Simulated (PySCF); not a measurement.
Isomers of C5H7O3 (doublet state), one GFN2-xTB conformer each. Single-point energies are computed at B3LYP/pcH-1 (PySCF, gas phase, no added dispersion term), electronic only. GFN2-xTB treats the open shell by occupation alone, and not every SCF solution was tested for stability.

| SMILES | GFN2-xTB relative energy (kcal/mol) |
| --- | --- |
| COC1=CO[CH]CO1 | 38.2 |
| [CH2]C[C@H]1COC(=O)O1 | 15.7 |
| CO[C@H]1[CH]OC=CO1 | 39.5 |
| C[CH][C@H]1COC(=O)O1 | 9.1 |
| C[C](C=O)OC(C)=O | 19.5 |
| CC[C@H]1[CH]OC(=O)O1 | 2.8 |
| CC[C]1COC(=O)O1 | 0.0 |
| O=COC[C@@H]1[CH]CO1 | 54.2 |

Conformers: `[CH3:1][O:2][C:3]1=[CH:4][O:5][CH:6][CH2:7][O:8]1` (doublet state) with C1–O2–C3–C4 177°, C3–C4–O5–C6 -5°, C4–O5–C6–C7 -22°, O5–C6–C7–O8 48°, C6–C7–O8–C3 -45°; `[CH2:1][CH2:2][C@H:3]1[CH2:4][O:5][C:6](=[O:7])[O:8]1` (doublet state) with H–C1–C2–C3 95° and -74°, C1–C2–C3–C4 180°; `[CH3:1][O:2][C@H:3]1[CH:4][O:5][CH:6]=[CH:7][O:8]1` (doublet state) with C1–O2–C3–C4 170°, O2–C3–C4–O5 78°, C3–C4–O5–C6 21°, C4–O5–C6–C7 2°, C6–C7–O8–C3 -22°; `[CH3:1][CH:2][C@H:3]1[CH2:4][O:5][C:6](=[O:7])[O:8]1` (doublet state) with C1–C2–C3–C4 134°; `[CH3:1][C:2]([CH:3]=[O:4])[O:5][C:6]([CH3:7])=[O:8]` (doublet state) with C1–C2–C3–O4 1°, C1–C2–O5–C6 -177°, C2–O5–C6–C7 -178°; `[CH3:1][CH2:2][C@H:3]1[CH:4][O:5][C:6](=[O:7])[O:8]1` (doublet state) with C1–C2–C3–C4 180°; `[CH3:1][CH2:2][C:3]1[CH2:4][O:5][C:6](=[O:7])[O:8]1` (doublet state) with C1–C2–C3–C4 -75°; `[O:1]=[CH:2][O:3][CH2:4][C@@H:5]1[CH:6][CH2:7][O:8]1` (doublet state) with O1–C2–O3–C4 -2°, C2–O3–C4–C5 -90°, O3–C4–C5–C6 47°.

**Question.** What does B3LYP/pcH-1 give for the same structures?

**Answer.** 
```csv
SMILES,B3LYP/pcH-1 E (Eh),B3LYP/pcH-1 (kcal/mol),GFN2-xTB (kcal/mol),point group
C[C](C=O)OC(C)=O,-420.40954,0.0,19.5,–
CC[C]1COC(=O)O1,-420.40132,5.2,0.0,C1
CC[C@H]1[CH]OC(=O)O1,-420.39891,6.7,2.8,C1
C[CH][C@H]1COC(=O)O1,-420.39449,9.4,9.1,C1
[CH2]C[C@H]1COC(=O)O1,-420.38856,13.2,15.7,C1
O=COC[C@@H]1[CH]CO1,-420.33377,47.5,54.2,C1
CO[C@H]1[CH]OC=CO1,-420.32746,51.5,39.5,C1
COC1=CO[CH]CO1,-420.32241,54.7,38.2,C1
```

GFN2-xTB puts CC[C]1COC(=O)O1 lowest instead; measured from each level's own lowest isomer, the values differ by up to 19.5 kcal/mol (C[C](C=O)OC(C)=O: 19.5 against 0.0). Neighbours under 5.0 kcal/mol apart (CC[C]1COC(=O)O1 and CC[C@H]1[CH]OC(=O)O1; CC[C@H]1[CH]OC(=O)O1 and C[CH][C@H]1COC(=O)O1; C[CH][C@H]1COC(=O)O1 and [CH2]C[C@H]1COC(=O)O1; O=COC[C@@H]1[CH]CO1 and CO[C@H]1[CH]OC=CO1; others) can change places with a better method, another conformer or zero-point energy.

Timing: 8 timed runs behind this (inputs of 15 atoms) took 49 to 86 s of wall time each (median 69 s), on one thread of various AMD EPYC and Arm Neoverse processors. The hosts were shared with other jobs.
